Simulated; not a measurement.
Reactions of `N#[C][Sn]([Cl])([Cl])[Cl]`.

Isolated molecules relaxed with PBE0-D4/def2-TZVP; ΔE leaves out vibrations. CCSD(T)/CBS is the MP2 limit (def2-TZVPP, def2-QZVPP) plus CCSD(T) − MP2 in def2-TZVPP, frozen cores. This one scheme is used for every species, atoms too. Functionals use def2-TZVPP. No spin–orbit coupling; open shells (•) take unrestricted orbitals. Spin–orbit coupling would lower the free atoms: a little for C, Cl; strongly for Sn. def2 core potentials past Kr. For Br, I, Sn outer-core shells are correlated without core-valence functions, so the limit isn't a true one: a few kJ/mol of doubt a bond, and 10 to 20 or more in all where bonds break to atoms. Scalar relativity is left out up to krypton. Each species was taken in one conformer, which may not be the lowest.

```
                                                                                 reaction  PBE0-D4 (kJ/mol)  ωB97X-V (kJ/mol)  CCSD(T)/CBS(def2) (kJ/mol)
               `N#[C][Sn]([Cl])([Cl])[Cl]` + `C=C=O` → `N#CC=C=O` + `[Cl][SnH]([Cl])[Cl]`                 0                 9                          19
`N#[C][Sn]([Cl])([Cl])[Cl]` + `CO[SiH](O)F` → `N#[C][Sn]([F])([Cl])[Cl]` + `CO[SiH](O)Cl`                83                81                          87
                                      `N#[C][Sn]([Cl])([Cl])[Cl]` → C• + 3 Cl• + N• + Sn•              2105              2117                        2116
                   `N#[C][Sn]([Cl])([Cl])[Cl]` + HBr → `[Cl][Sn]([Cl])([Cl])[Br]` + `C#N`               -98               -93                         -95
                `N#[C][Sn]([Cl])([Cl])[Cl]` + `C#C` → `C#[C][Sn]([Cl])([Cl])[Cl]` + `C#N`               -11               -11                         -12
                     `N#[C][Sn]([Cl])([Cl])[Cl]` + H–F → `N#[C][Sn]([F])([Cl])[Cl]` + HCl                42                31                          40
                  `N#[C][Sn]([Cl])([Cl])[Cl]` + NH₃ → `[NH2][Sn]([Cl])([Cl])[Cl]` + `C#N`                -6                -7                          -6
                     `N#[C][Sn]([Cl])([Cl])[Cl]` + HI → `[Cl][Sn]([Cl])([Cl])[I]` + `C#N`              -110              -102                        -109
                               `N#[C][Sn]([Cl])([Cl])[Cl]` → Cl• + `N#[C][Sn]([Cl])[Cl]`•               355               367                         376
                   `N#[C][Sn]([Cl])([Cl])[Cl]` + H₂S → `[SH][Sn]([Cl])([Cl])[Cl]` + `C#N`               -67               -60                         -62
```

Largest T1 diagnostic: 0.017, for `N#CC=C=O`.

Wall-clock times of runs on species here (2 to 10 atoms): PBE0-D4/def2-TZVPP single point (21 runs), 0.15 to 27 s each on 2 to 4 threads; wB97X-V/def2-TZVPP single point (21 runs), 0.4 to 46 s each on 2 to 4 threads; CCSD(T)/def2-QZVPP single point (9 runs), 0.75 to 61 s each on 2 threads; CCSD(T)/def2-TZVPP single point (21 runs), 0.25 s to 25 min each on 2 to 4 threads, plus one NVIDIA H100 GPU for 2 of the runs; MP2/def2-QZVPP single point (12 runs), 3.5 s to 2.3 min each on 2 to 4 threads, plus one NVIDIA H100 GPU for 2 of the runs; PBE0-D4/def2-TZVP vibrational analysis (20 runs), 1.2 s to 8.9 min each on 2 to 4 threads. They ran on various AMD EPYC and Arm Neoverse processors (where recorded). Some hosts and some GPUs were shared, and the program was a development build.
